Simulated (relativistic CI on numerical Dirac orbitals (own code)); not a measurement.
# The 5f ions of charge 1+

Calculated at this level of theory: Dirac-Coulomb-Breit CI, orbitals from a KLI potential per configuration, model QED (radiative potential, 1s self-energy scaled to tabulated hydrogen-like ionisation energies), valence Slater integrals scaled by 0.75 (own radial code, finite nucleus).

Each species is treated in one configuration, given outside its closed core, with all valence electrons in the open shell. Radial values are for the open shell of highest l, unscaled and averaged over j; ζ includes the Breit term. Labels give the leading LS character, summed over repeated terms.

```csv
Ion,Configuration,Its lowest level,LS weight (%),ζ (cm⁻¹),g_J,g√(J(J+1)),Next level,E (cm⁻¹)
Ac+,5f²,?,?,?,?,?,?,?
Th+,5f³,⁴I°9/2,92,628.6,0.742,3.69,⁴I°11/2,1354.1
Pa+,5f⁴,⁵I4,90,940.6,0.620,2.77,⁵I5,1491.9
U+,5f⁵,⁶H°5/2,81,1241,0.350,1.03,⁶H°7/2,1396.8
Np+,5f⁶,⁷F0,59,1541,,0.00,⁷F1,1116.3
Pu+,5f⁷,⁸S°7/2,84,1849,1.949,7.74,J = 7/2 (mixed),13222
Am+,5f⁸,⁷F6,77,2167,1.454,9.42,⁷F4,2927.3
Cm+,5f⁹,⁶H°15/2,71,2497,1.287,10.28,⁶H°13/2,5176.2
Bk+,5f¹⁰,⁵I8,76,2842,1.217,10.33,⁵I7,7290.6
Cf+,5f¹¹,⁴I°15/2,90,3202,1.186,9.47,J = 9/2 (mixed),6809.7
Es+,5f¹²,³H6,97,3580,1.161,7.53,³F4,2672.4
Fm+,5f¹³,²F°7/2,100,3975,1.142,4.53,²F°5/2,13607
```

Task: Fill in the row of Ac+.

Result: Its lowest level ³H4; LS weight (%) 96; ζ (cm⁻¹) 266.9; g_J 0.807; g√(J(J+1)) 3.61; Next level ³H5; E (cm⁻¹) 600.17.

NIST ASD lists another ground level for Th+ (2D3/2), Pa+ (3H4), U+ (4I°9/2), Np+ (7L5), Pu+ (8F1/2), Am+ (9S°4), Cm+ (8S°7/2), Bk+ (7H°8), Cf+ (6I17/2), Es+ (5I°8), Fm+ (4H13/2).

With one configuration, terms of near-neutral atoms and ions can be 10 to 25 % off, and close levels can change places.

At low charge ζ of a weakly bound d or f electron comes out too small.

Run times: 12 timed runs behind this took 0.15 to 0.24 s of wall time each (median 0.19 s), on one thread (processor not recorded).
